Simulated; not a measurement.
Two structures of CH₅BO₂, singlet, reached by relaxing down either side of one saddle point (PBE0-D4/def2-TZVP). Energies are electronic, without zero-point energy. Basis: def2-TZVPP and def2-QZVPP; cores frozen in the correlated methods. Extrapolation: Hartree–Fock as exp(−7.88 √X), correlation as X^−2.97. First:

B1  (-1.075, 0.254, 0.232)
O2  (-0.504, 1.465, -0.028)
O3  (-0.329, -0.868, 0.167)
C4  (1.045, -0.801, -0.169)
H5  (1.188, -0.367, -1.162)
H6  (-2.233, 0.143, 0.520)
H7  (-1.126, 2.191, 0.047)
H8  (1.434, -1.819, -0.161)
H9  (1.599, -0.198, 0.555)
(Å)

Second:

| atom | x (Å) | y (Å) | z (Å) |
| --- | --- | --- | --- |
| B1 | -0.6760 | -0.2449 | 0.1912 |
| O2 | -0.5444 | 1.4280 | -0.1665 |
| O3 | 0.2435 | -0.4666 | 1.2196 |
| C4 | 0.6445 | -0.9641 | -0.0968 |
| H5 | 0.1887 | 1.6719 | 0.4193 |
| H6 | -1.8471 | -0.4660 | 0.1508 |
| H7 | -0.2490 | 1.5585 | -1.0753 |
| H8 | 0.7083 | -2.0489 | -0.1470 |
| H9 | 1.5313 | -0.4681 | -0.4954 |

Which bonds change from the first to the second?

CH₅BO₂ ([CH3][O][BH][OH]) → CH₃BO ([BH]1[CH2][O]1) + H₂O (still joined by a long B–O bond); bonds formed: B1–C4, O2–H5; bonds broken: C4–H5; bonds weakened to dative contacts: B1–O2.

Give the saddle point's structure and its height above each. (To be estimated.)

The calculation gives: 361.9 kJ/mol above the first and 86.1 kJ/mol above the second (CCSD(T) at an estimated basis limit (MP2 extrapolated from triple and quadruple zeta, plus CCSD(T) − MP2 in triple zeta)).
B1  (-0.685, -0.055, 0.268)
O2  (-0.293, 1.472, 0.044)
O3  (0.016, -0.698, 1.263)
C4  (0.753, -0.777, 0.014)
H5  (0.370, 0.647, -0.491)
H6  (-1.760, -0.332, -0.175)
H7  (-0.904, 1.866, -0.588)
H8  (0.743, -1.756, -0.461)
H9  (1.759, -0.367, 0.125)
(Å)

The T1 diagnostic stays at or below 0.014.

Labels in which every atom is bracketed show which atoms are joined, not bond orders.

For scale, one of the runs: CCSD(T)/def2-TZVPP, 194 basis functions, launched by `dft run in.yaml --threads 2 --pin off --events-out ev --progress --plain --max-ram 4352MiB`. Time: 45 s of wall clock on 2 CPU threads of an Intel Xeon Platinum 8259CL; the host was shared. Peak host memory: 2.4 GiB.
